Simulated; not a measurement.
Basis sets compared for [TcO(CH3)4]- (C4H12OTc⁻). Charge -1, multiplicity 1. Geometry PBE-D4/def2-SVPD. The program on 4 threads of Intel Xeon Platinum 8488C on a shared host; times are rough, and most runs start from earlier orbitals.

```xyz
18

Tc    0.2258   -0.6812   -0.2826
O     0.7177   -2.1650   -0.8979
C    -1.5266   -0.8127    0.9315
H    -2.2920   -1.4337    0.4152
H    -1.9702    0.2025    1.0391
H    -1.3579   -1.2138    1.9566
C    -1.1410    0.3487   -1.5606
H    -1.1766    1.4209   -1.2641
H    -2.1850   -0.0384   -1.5398
H    -0.7618    0.3273   -2.6065
C     1.4853    0.9372   -0.8800
H     1.3328    1.2889   -1.9256
H     2.5514    0.6506   -0.7404
H     1.3052    1.8046   -0.2064
C     1.0999   -0.2243    1.6121
H     2.1601    0.1139    1.5704
H     1.0228   -1.1104    2.2808
H     0.5101    0.5848    2.0981
```

In the def2 sets Tc takes a core potential; there is no spin–orbit coupling. At PBE-D4/def2-SVPD, PBE-D4/def2-TZVPD the highest occupied level of the charge -1 singlet lies above zero (up to 0.92 eV). By energy differences its removal costs 2.04 eV (vertical, to the charge 0 doublet, at PBE0-D4/def2-TZVPD), and other spins of that charge weren't run.

```csv
level,functions,energy (Eh),HOMO (eV),LUMO (eV),wall time
PBE-D4/def2-SVPD,233,-315.3147,0.92,3.13,2.4 s
PBE0-D4/def2-SVPD,233,-315.2721,-0.66,3.80,3.4 s
```

(1) Estimate the rows for PBE-D4/def2-TZVPD, PBE0-D4/def2-TZVPD (with forces).

Results:

(1) 
```json
{"level": "PBE-D4/def2-TZVPD", "functions": "336", "energy (Eh)": "-315.5934", "HOMO (eV)": "0.87", "LUMO (eV)": "2.94", "wall time": "4.3 s"}
{"level": "PBE0-D4/def2-TZVPD (with forces)", "functions": "336", "energy (Eh)": "-315.5481", "HOMO (eV)": "-0.68", "LUMO (eV)": "3.55", "wall time": "10 s"}
```
